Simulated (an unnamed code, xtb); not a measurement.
## Ranking isomers of C5H10OSi

5 gas-phase structures of C5H10OSi, from a drawn sample of its isomers (lower ones may exist). Each was relaxed with GFN2-xTB; where two conformers were screened, the lower at r2SCAN-D4/def2-SVP//GFN2-xTB is listed:

A. `C=CC1(O[SiH3])CC1`, a singlet
B. `C[C@@H]1C=CC[SiH2]O1`, a singlet
C. `C[C@@H]1CC=CO[SiH2]1`, a singlet
D. `CO[SiH]1CC=CC1`, a singlet
E. `C=C/C=C(/C)O[SiH3]`, a singlet

Problem. Make a reasoned guess at their ranking by r2SCAN-D4/def2-SVP//GFN2-xTB single-point energy.

Solution. Calculated order at r2SCAN-D4/def2-SVP//GFN2-xTB: C (0.0), D (0.5), B (3.4), E (83.9), A (144.3) kJ/mol. Less than 1 kcal/mol parts C and D; D and B, so the order within those pairs means little. CCSD(T)/def2-SVP + ΔMP2/def2-TZVPP after further relaxation puts D lowest instead.

Energies above the lowest of each column, in kJ/mol; the last columns are at r2SCAN-D4/def2-SVP geometries and were run for some of them only (a dash: not run or not comparable):

| structure | GFN2-xTB | HF/STO-3G | r2SCAN-D4/def2-SVP//GFN2-xTB | r2SCAN-D4/def2-SVP | CCSD(T)/def2-SVP + ΔMP2/def2-TZVPP |
| --- | --- | --- | --- | --- | --- |
| C | 0.0 | 0.0 | 0.0 | 0.0 | 9.2 |
| D | 66.5 | 4.6 | 0.5 | 1.7 | 0.0 |
| B | 6.7 | 23.9 | 3.4 | 2.1 | 5.4 |
| E | 49.9 | 220.9 | 83.9 | – | – |
| A | 74.6 | 249.6 | 144.3 | – | – |

CCSD(T)/def2-SVP + ΔMP2/def2-TZVPP puts D lowest of those it was run on; GFN2-xTB picks C, HF/STO-3G picks C, r2SCAN-D4/def2-SVP picks C. CCSD(T)/def2-SVP + ΔMP2/def2-TZVPP orders those it was run on as D (0.0), B (5.4), C (9.2) kJ/mol. Less than 1 kcal/mol parts B and C, so the order within that pair means little. Flexible structures stand in one conformer each, not always the lowest. Frequencies (GFN2-xTB) were run for B, C, D alone. The ΔMP2 step shifts differences by up to 13.9 kJ/mol, which makes them less sure. ΔMP2 is the change of the MP2 energy from the smaller to the larger basis.

Over these structures GFN2-xTB departs from r2SCAN-D4/def2-SVP//GFN2-xTB by 36.0 kJ/mol on average once a common shift is removed. The r2SCAN-D4/def2-SVP//GFN2-xTB energy: about 3.6 s on a shared host (unnamed code, xtb 6.7.1).

Hardware for the timed runs behind this: 4 threads of Arm Neoverse N1. The machines were shared with other jobs. The unnamed code was a development build.
